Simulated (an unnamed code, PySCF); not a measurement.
This PySCF input computes a CCSD(T)/cc-pVDZ energy:

```python
from pyscf import gto, scf, mp, cc as ccmod

mol = gto.M(
    atom='''
    B    -1.14843013   -0.20711146   -0.57074051
    H    -2.11309867   -0.00850657    0.29779315
    H    -1.98906154    0.74003706   -0.22342433
    H    -1.35046174   -0.84431374   -1.53393370
    O     1.23993208    0.13546234    0.48961728
    C     0.21255265    0.01077363    0.06605486
    ''',
    basis='cc-pvdz',
    charge=1,
    spin=1,
    verbose=4,
)

mf = scf.UHF(mol)
mf.conv_tol = 1e-10
mf.max_cycle = 100
mf.kernel()
mo, _, stable, _ = mf.stability(return_status=True)
if not stable:
    mf.kernel(mf.make_rdm1(mo, mf.mo_occ))
mp2 = mp.MP2(mf, frozen=3).run()
cc = ccmod.CCSD(mf, frozen=3)
cc.max_cycle = 100
cc.kernel()
et = cc.ccsd_t()
print(f'E(CCSD(T)) = {cc.e_tot + et:.9f}')
```

**Question.** Write an input for the same energy in the unnamed code and say what it gives.

**Answer.** 
Unnamed-code input:
```yaml
crystal:
  periodic: [false, false, false]
  atoms:
    - {symbol: B, position_ang: [-1.14843013, -0.20711146, -0.57074051]}
    - {symbol: H, position_ang: [-2.11309867, -0.00850657, 0.29779315]}
    - {symbol: H, position_ang: [-1.98906154, 0.74003706, -0.22342433]}
    - {symbol: H, position_ang: [-1.35046174, -0.84431374, -1.53393370]}
    - {symbol: O, position_ang: [1.23993208, 0.13546234, 0.48961728]}
    - {symbol: C, position_ang: [0.21255265, 0.01077363, 0.06605486]}
basis:
  gaussian:
    orbitals: cc-pVDZ
total_charge: 1
magnetization: {spin_polarized: true, initial_magnetization: 1}
correlation: {method: ccsd_t, electrons: outside_noble_gas}
```
It gives -139.21653 Eh, and PySCF -139.21653 Eh, a difference of 0.00 mEh.
